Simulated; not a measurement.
Input (CCSD(T)/aug-cc-pV(D+d)Z):
A basis named .json is the Basis Set Exchange file of that set.

Input:
```yaml
crystal:
  periodic: [false, false, false]
  atoms:
    - {symbol: Al, position_ang: [-0.01661298, -0.05401207, -0.05441973]}
    - {symbol: H, position_ang: [0.61015758, 0.25512337, 1.46491578]}
    - {symbol: H, position_ang: [-0.05068770, 1.56382298, 0.36775930]}
    - {symbol: H, position_ang: [-0.34350110, -1.11678946, -1.12521856]}
basis:
  gaussian:
    orbitals: aug-cc-pV_D+d_Z.json
total_charge: 1
magnetization: {spin_polarized: true, initial_magnetization: 1}
correlation: {method: ccsd_t, electrons: outside_noble_gas}
output: {forces: true}
```

End of the output:

```
mean field evaluation 2: about -6619.3293 eV, gradient 6.5e0 eV
mean field evaluation 4: about -6619.9123 eV, gradient 6.0e-1 eV
mean field evaluation 8: about -6619.9224 eV, gradient 3.0e-3 eV
mean field evaluation 16: about -6619.9224 eV, gradient 3.0e-6 eV
mean field -6619.92239185 eV, -243.2776607560 hartree, gradient 3.0e-6 eV, S^2 0.785009; 0 other end points of the search recorded, 0 dependent functions left out
5 core orbitals not correlated
reference -6619.92239185 eV, -243.2776607560 hartree; 3, 2 occupied and 51, 52 virtual orbitals, 591 factors
densities: 0.22 GiB planned
second order -1.60394996 eV of doubles, -0.00000000 eV of singles
coupled cluster: 0.17 GiB planned
cycle   1  -1.99522635 eV  change   -3.9e-1 eV  update   5.5e-2
cycle   2  -2.20015513 eV  change   -2.0e-1 eV  update   2.6e-2
cycle   3  -2.21553572 eV  change   -1.5e-2 eV  update   8.9e-3
cycle   4  -2.21872155 eV  change   -3.2e-3 eV  update   2.7e-3
cycle   5  -2.21898242 eV  change   -2.6e-4 eV  update   1.2e-3
cycle   6  -2.21895956 eV  change    2.3e-5 eV  update   5.0e-4
cycle   7  -2.21925393 eV  change   -2.9e-4 eV  update   1.8e-4
cycle   8  -2.21922081 eV  change    3.3e-5 eV  update   6.4e-5
cycle   9  -2.21918916 eV  change    3.2e-5 eV  update   2.3e-5
cycle  10  -2.21920166 eV  change   -1.3e-5 eV  update   6.7e-6
cycle  11  -2.21920262 eV  change   -9.5e-7 eV  update   2.2e-6
cycle  12  -2.21920219 eV  change    4.2e-7 eV  update   8.2e-7
perturbative correction -0.03185567 eV, -0.0011706742 hartree
the calculation of the forces begins
Total energy: -6622.17344971 eV, -243.3603856066 hartree
Atom 0 at    -0.016613    -0.054012    -0.054420 Å, force    -0.016962    -0.055146    -0.055563 eV/Å
Atom 1 at     0.610158     0.255123     1.464916 Å, force     0.020599     0.066526     0.067339 eV/Å
Atom 2 at    -0.050688     1.563823     0.367759 Å, force     0.020429     0.066863     0.067057 eV/Å
Atom 3 at    -0.343501    -1.116789    -1.125219 Å, force    -0.024066    -0.078243    -0.078834 eV/Å
Dipole moment:     0.030506     0.099181     0.099929 e Å
```
